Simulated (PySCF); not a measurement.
A side-by-side comparison of computed properties.

First species: C3H8SSi.
Numbering: `[CH2:1]=[CH:2][CH2:3][SiH2:4][SH:5]` (hydrogens: H6, H7 on C1; H8 on C2; H9, H10 on C3; H11, H12 on Si4; H13 on S5)

Second species: C10H10O.
InChI=1S/C10H10O/c1-9(11)7-8-10-5-3-2-4-6-10/h2-8H,1H3/b8-7+

Levels: PBE0/pcSseg-1 for dipole moment, HOMO energy, LUMO energy and HOMO–LUMO gap; GFN2-xTB for rotational constant A and rotational constant C. Geometries: GFN2-xTB. All species are isolated and taken at one optimised geometry, non-relativistic unless stated; the electronic structure was computed with PySCF and density fitting.

The conformers computed, where there is a choice (atom-mapped SMILES and torsion angles):
- `[CH2:1]=[CH:2][CH2:3][SiH2:4][SH:5]`: C1–C2–C3–Si4 -102°, C2–C3–Si4–S5 59°, H–S5–Si4–C3 -25°
- `[CH3:1][C:2](=[O:3])/[CH:4]=[CH:5]/[c:6]1[cH:7][cH:8][cH:9][cH:10][cH:11]1`: C1–C2–C4–C5 179°, C4–C5–C6–C7 171°

Which has the higher rotational constant A?

The first: 4.242 GHz against 3.554 GHz, a difference of 0.688 GHz.

Which of the two has the higher rotational constant C, and by how much?

The first: 1.509 GHz against 0.428 GHz, a difference of 1.081 GHz.

Which of the two has the higher dipole moment, and by how much?

The second: 3.49 D against 2.23 D, a difference of 1.26 D.

Which of the two has the higher HOMO–LUMO gap, and by how much?

The first: 6.98 eV against 4.85 eV, a difference of 2.13 eV.

Which of the two has the higher HOMO energy, and by how much?

The second: -6.94 eV against -7.14 eV, a difference of 0.20 eV.

Which of the two has the higher LUMO energy, and by how much?

The first: -0.16 eV against -2.09 eV, a difference of 1.93 eV.

On the first: The dipole matches unit charges of opposite sign 0.47 Å apart (1 e·Å = 4.8032 D). A dipole of 2.23 D is allowed in C1, and pure rotational transitions are dipole-allowed.

On the second: A dipole of 3.49 D is allowed in C1, and pure rotational transitions are dipole-allowed. The dipole equals about 11.6 × 10⁻³⁰ C·m (1 D = 3.33564 × 10⁻³⁰ C·m).

Of two timed runs behind this (PBE0/pcSseg-1 NMR shielding; inputs of 13 to 21 atoms), the shorter took 32 s of wall time and the longer 35 s, on one thread of Arm Neoverse N1 (where recorded). Some hosts were shared, so the times are rough.
